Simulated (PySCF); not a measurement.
Gas-phase equilibrium of 1 mol NF₃, 73 mol H₂O at 1600 K and 1.00 bar, among 26 species (NH, O₂, F₂, N₂, O, NO, F, HO₂, HOF, H₂O, H, FO, H₂O₂, O₃, HF, H₂, N₂H₂, NH₂OH, N, N₂O, NH₃, F₂O, NO₂, NF₃, NH₂, OH). Only gases are allowed; each row takes one source of thermochemistry for all species, and Cantera finds the minimum.

Energies from PySCF (xtb for GFN2), thermal terms from the rigid-rotor harmonic-oscillator model, ideal gas at 1 bar. Table values come from the NASA 1993 polynomials. † marks an energy on the PBE0/def2-TZVP geometry and frequencies; other levels use their own. MP2 freezes the core. 6-31G* has spherical d functions here. Open shells (unrestricted) among the columns below: O₂ (multiplicity 3), O (multiplicity 3, electronic degeneracy 9), NO₂ (multiplicity 2), OH (multiplicity 2, electronic degeneracy 4); the rest are closed-shell singlets. GFN2 has no spin-polarisation term. Spin-orbit splitting is ignored; it lowers the true energy and changes the entropy of O, OH. MP2 isn't extrapolated to the basis-set limit. The harmonic model lacks anharmonicity and excited electronic states, which grow with temperature; levels with a mode under 35 cm⁻¹ are left out. The table's entry may be an old estimate for OH (not checked at source).

Molecules larger than those listed are left out. Also missing: (HF)n, which can matter at low temperature or high pressure. Table species left out: FO2, HNO, HNO2, HNO3, H2F2, H3F3, H4F4, NF, NF2, NO3, N2H4.

With table thermochemistry: H₂O 0.94, H₂ 6.3e-5, O 1.4e-6, OH 0.00025, HF 0.040, O₂ 0.0098, NO₂ 3.4e-8, N₂ 0.0066.

Question: How far does the composition move with the other sources (GFN2-xTB, HF/6-31G*, MP2/def2-SVP†, PBE/def2-SVP, PBE0/def2-TZVP, r2SCAN/def2-TZVP†)?

Answer: 
```json
[
 {"thermochemistry": "table", "x H₂O": "0.94", "x H₂": "6.3e-5", "x O": "1.4e-6", "x OH": "0.00025", "x HF": "0.040", "x O₂": "0.0098", "x NO₂": "3.4e-8", "x N₂": "0.0066"},
 {"thermochemistry": "GFN2-xTB", "x H₂O": "0.95", "x H₂": "3.7e-6", "x O": "<1e-12", "x OH": "6.9e-7", "x HF": "0.040", "x O₂": "3.1e-6", "x NO₂": "0.0085", "x N₂": "1.6e-7"},
 {"thermochemistry": "HF/6-31G*", "x H₂O": "0.63", "x H₂": "0.14", "x O": "0.12", "x OH": "0.068", "x HF": "0.034", "x O₂": "2.4e-5", "x NO₂": "<1e-12", "x N₂": "0.0056"},
 {"thermochemistry": "MP2/def2-SVP†", "x H₂O": "0.94", "x H₂": "0.00046", "x O": "1.8e-6", "x OH": "0.00017", "x HF": "0.040", "x O₂": "0.010", "x NO₂": "3.4e-8", "x N₂": "0.0066"},
 {"thermochemistry": "PBE/def2-SVP", "x H₂O": "0.94", "x H₂": "0.0036", "x O": "2.0e-8", "x OH": "5.9e-5", "x HF": "0.040", "x O₂": "0.012", "x NO₂": "3.2e-6", "x N₂": "0.0066"},
 {"thermochemistry": "PBE0/def2-TZVP", "x H₂O": "0.94", "x H₂": "0.00036", "x O": "8.5e-7", "x OH": "0.00036", "x HF": "0.040", "x O₂": "0.0100", "x NO₂": "1.1e-7", "x N₂": "0.0066"},
 {"thermochemistry": "r2SCAN/def2-TZVP†", "x H₂O": "0.94", "x H₂": "0.00089", "x O": "3.8e-7", "x OH": "0.00038", "x HF": "0.040", "x O₂": "0.010", "x NO₂": "2.2e-7", "x N₂": "0.0066"}
]
```
The most sensitive of these is O: it spans a factor of 10^11.1 over these rows; at this temperature one factor of ten is RT ln 10 = 31 kJ/mol.
